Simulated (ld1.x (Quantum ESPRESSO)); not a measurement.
**Logarithmic derivatives: Se, ultrasoft**

ld1.x (Quantum ESPRESSO) 7.5 input, shortened:

```
&input
   title='Se', zed=34., rel=1, dft='PBE', iswitch=3,
   config='[Ar] 3d10 4s2 4p3.75 4f-2'
 /
 &inputp
   pseudotype=3, tm=.true., lloc=-1, rcloc=1.15,
   nlcc=.true., new_core_ps=.true.,
   which_augfun='PSQ', rmatch_augfun_nc=.true.
 /
7
4S  1  0   2.00   0.00  1.00  1.35  0.0
4S  1  0   0.00  -0.60  1.00  1.35  0.0
4P  2  1   3.75   0.00  1.75  1.85  0.0
4P  2  1   0.00   4.50  1.75  1.85  0.0
3D  3  2  10.00   0.00  0.65  0.90  0.0
3D  3  2   0.00  -0.50  0.65  0.90  0.0
4F  4  3  -2.00   0.30  1.25  1.65  0.0
 &test
   configts(1)='3d10 4s2 4p3.75'
 /
```

The phase is arctan(r·u′/u) with u = r·R(r), unwrapped; energies in Ry, scanned from -6 to 5 Ry. A pole is an energy at which the radial function vanishes at the test radius. The pseudo phase is shifted by a multiple of π to meet the all-electron one at the reference energy, and phase errors are pseudo minus all-electron; the curves can meet again beyond the range given. Levels narrower than the energy grid can be missing from the lists of poles.

Q: For each channel, where are the poles, and over which energies does the pseudopotential scatter like the atom?

A:

| channel | radius (bohr) | reference energy (Ry) | poles, all-electron | poles, pseudo | unbroken range about the reference energy with phases within 0.05 rad | phase error 1 Ry above the reference energy (rad) |
| --- | --- | --- | --- | --- | --- | --- |
| s | 2.00 | -1.44 | 0.73 | 0.73 | the whole range | -0.000 |
| p | 2.00 | -0.63 | 2.35 | 2.35 | the whole range | -0.000 |
| d | 2.00 | -4.08 | -4.04 | -4.04 | the whole range | +0.000 |
| f | 2.00 | 0.30 | none | none | the whole range | +0.000 |

Note: ghost state, extra bound levels that the all-electron valence spectrum of the same l lacks: s at -101.6 eV. A true bound ghost makes a file unfit for plane-wave use.

Phases in the d channel:

| E (Ry) | all-electron | pseudo |
| --- | --- | --- |
| -6.00 | 1.358 | 1.358 |
| -5.74 | 1.352 | 1.352 |
| -5.48 | 1.345 | 1.345 |
| -5.22 | 1.337 | 1.337 |
| -4.96 | 1.326 | 1.326 |
| -4.70 | 1.310 | 1.310 |
| -4.44 | 1.276 | 1.276 |
| -4.18 | 1.014 | 1.014 |
| -3.92 | -1.721 | -1.721 |
| -3.66 | -1.784 | -1.784 |
| -3.40 | -1.808 | -1.808 |
| -3.14 | -1.825 | -1.825 |
| -2.88 | -1.840 | -1.840 |
| -2.62 | -1.855 | -1.855 |
| -2.36 | -1.871 | -1.871 |
| -2.10 | -1.887 | -1.887 |
| -1.84 | -1.906 | -1.906 |
| -1.58 | -1.928 | -1.928 |
| -1.32 | -1.953 | -1.953 |
| -1.06 | -1.982 | -1.982 |
| -0.80 | -2.017 | -2.017 |
| -0.54 | -2.061 | -2.061 |
| -0.28 | -2.116 | -2.116 |
| -0.02 | -2.188 | -2.188 |
| 0.24 | -2.284 | -2.284 |
| 0.50 | -2.418 | -2.418 |
| 0.76 | -2.608 | -2.608 |
| 1.02 | -2.875 | -2.875 |
| 1.28 | -3.216 | -3.216 |
| 1.54 | -3.571 | -3.571 |
| 1.80 | -3.867 | -3.867 |
| 2.06 | -4.082 | -4.082 |
| 2.32 | -4.233 | -4.233 |
| 2.58 | -4.341 | -4.341 |
| 2.84 | -4.422 | -4.422 |
| 3.10 | -4.483 | -4.483 |
| 3.36 | -4.532 | -4.532 |
| 3.62 | -4.571 | -4.571 |
| 3.88 | -4.604 | -4.604 |
| 4.14 | -4.632 | -4.632 |
| 4.40 | -4.657 | -4.657 |
| 4.66 | -4.679 | -4.679 |
| 4.92 | -4.699 | -4.699 |

Timing: the run behind this took 1.6 s of wall time on one thread (processor not recorded).
